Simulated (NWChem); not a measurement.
Species: InH₂SClF₂; SMILES of its parts S.[In]([F])([F])[Cl]

```xyz
7

In     0.2985     0.1948    -0.0008
F      1.1398    -0.5136     1.6259
F      1.1271    -0.5168    -1.6328
Cl    -0.8639     2.2039     0.0018
S     -1.2258    -2.0571     0.0043
H     -0.3687    -2.4115    -0.9863
H     -0.3612    -2.4142     0.9874
```
Atoms are numbered in this order, from 1.

Computed with NWChem. Coordinates come from a PBE0/def2-SVP optimisation. def2 effective core potentials on In; no spin-orbit coupling. Level r2SCAN/def2-SVP: energy and gradient on several grids; changes count from the extra-fine grid, which is no exact limit either.

```tsv
grid	size of the energy change (μHa)	largest change of a gradient component (μHa/bohr)	time, medium = 1 (rough)
xcoarse	2000	9000	about 1
coarse	200	700	about 1
medium	300	200	about 1
fine	30	100	about 1
xfine	< 10	< 30	2
```
